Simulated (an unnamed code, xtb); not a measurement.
**Isomers of C4H2F3NSe in order of energy**

5 gas-phase structures of C4H2F3NSe, from a drawn sample of its isomers (lower ones may exist). Each was relaxed with GFN2-xTB:

A. `FC(F)(F)c1ccn[se]1`, a singlet
B. `FC(F)(F)c1cc[se]n1`, a singlet
C. `FC(F)(F)c1cnc[se]1`, a singlet
D. `FC(F)(F)c1c[se]cn1`, a singlet
E. `FC(F)(F)c1cn[se]c1`, a singlet

Problem. Make a reasoned guess at their ranking by r2SCAN-D4/def2-SVP//GFN2-xTB single-point energy.

Solution. Calculated order at r2SCAN-D4/def2-SVP//GFN2-xTB: D (0.0), C (0.6), E (3.9), B (4.6), A (5.3) kcal/mol. Less than 1 kcal/mol parts D and C; E and B; B and A, so the order within those pairs means little.

Energies above the lowest of each column, in kcal/mol; the last columns are at r2SCAN-D4/def2-SVP geometries:

```json
{"structure": "D", "GFN2-xTB": "1.7", "HF/STO-3G": "0.0", "r2SCAN-D4/def2-SVP//GFN2-xTB": "0.0", "r2SCAN-D4/def2-SVP": "0.0", "CCSD(T)/def2-SVP + ΔMP2/def2-TZVPP": "0.0"}
{"structure": "C", "GFN2-xTB": "0.4", "HF/STO-3G": "1.8", "r2SCAN-D4/def2-SVP//GFN2-xTB": "0.6", "r2SCAN-D4/def2-SVP": "1.4", "CCSD(T)/def2-SVP + ΔMP2/def2-TZVPP": "1.3"}
{"structure": "E", "GFN2-xTB": "0.0", "HF/STO-3G": "2.8", "r2SCAN-D4/def2-SVP//GFN2-xTB": "3.9", "r2SCAN-D4/def2-SVP": "5.2", "CCSD(T)/def2-SVP + ΔMP2/def2-TZVPP": "2.3"}
{"structure": "B", "GFN2-xTB": "1.2", "HF/STO-3G": "3.8", "r2SCAN-D4/def2-SVP//GFN2-xTB": "4.6", "r2SCAN-D4/def2-SVP": "5.9", "CCSD(T)/def2-SVP + ΔMP2/def2-TZVPP": "3.2"}
{"structure": "A", "GFN2-xTB": "1.0", "HF/STO-3G": "4.9", "r2SCAN-D4/def2-SVP//GFN2-xTB": "5.3", "r2SCAN-D4/def2-SVP": "6.6", "CCSD(T)/def2-SVP + ΔMP2/def2-TZVPP": "3.9"}
```

CCSD(T)/def2-SVP + ΔMP2/def2-TZVPP puts D lowest; GFN2-xTB picks E. C keeps a small imaginary mode. ΔMP2 is the change of the MP2 energy from the smaller to the larger basis.

Over these structures GFN2-xTB departs from r2SCAN-D4/def2-SVP//GFN2-xTB by 2.2 kcal/mol on average once a common shift is removed. The r2SCAN-D4/def2-SVP//GFN2-xTB energy: about 1.9 s on a shared host (unnamed code, xtb 6.7.1).

Hardware used for the timed runs behind this: 4 threads of Arm Neoverse V2. The machines were shared, and the unnamed code was a development build.
